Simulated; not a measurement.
Reaction (ligand exchange at the Si–Te bond): `C[SiH2][Te]B(O)O` + `CBN` → `CBN[SiH2]C` + `OB(O)[TeH]`

Computed with an electronic-structure code on PBE0-D4/def2-TZVP structures; ΔE is electronic, products minus reactants. CBS: MP2 limit from def2 TZ/QZ plus the TZ coupled-cluster correction, frozen cores. DFT in def2-TZVPP. B3LYP here is the variant with VWN-RPA as its local correlation; programs differ in this. def2 core potentials past Kr. For Te outer-core shells are correlated without core-valence functions, which leaves a few kJ/mol of doubt a bond. One conformer a species, not always the lowest.

```tsv
level	ΔE (kJ/mol)	difference from CCSD(T)/CBS
PBE-D4	35.3	6.1
r2SCAN-D4	28.4	-0.8
ωB97X-V	26.1	-3.1
B2PLYP	26.4	-2.8
PBE	35.5	6.3
r2SCAN	28.8	-0.4
B3LYP	25.5	-3.7
HF/def2-TZVPP	19.7	-9.5
MP2/def2-TZVPP	31.8	2.6
CCSD/def2-TZVPP	22.8	-6.4
CCSD(T)/def2-TZVPP	24.4	-4.8
MP2/def2-QZVPP	34.2	5.0
SCS-MP2/def2-QZVPP	28.2	-1.0
HF/CBS(def2)	18.4	-10.8
MP2/CBS(def2)	36.6	7.4
CCSD/CBS(def2)	27.7	-1.5
CCSD(T)/CBS	29.2	0
```

Largest T1 diagnostic among the species: 0.012.

In def2-TZVPP, CCSD(T) changes the Hartree–Fock value by +4.6 kJ/mol (the triples alone add +1.5 kJ/mol) and MP2 changes it by +12.1 kJ/mol.

CCSD(T)/CBS has its own doubt, a few kJ/mol and more with outer-core shells, so smaller differences from it don't rank the levels.

Wall-clock times of runs on species here (7 to 15 atoms): PBE-D4/def2-TZVPP single point (4 runs), 1.9 to 2.8 s each on 2 to 4 threads, plus one NVIDIA H100 GPU for one of the runs; PBE0-D4/def2-TZVP vibrational analysis (3 runs), 65 s to 3.6 min each on 2 to 4 threads. They ran on AMD EPYC 7R13 or Arm Neoverse V2 (where recorded). Some hosts and some GPUs were shared, so the times are rough. The program was a development build.
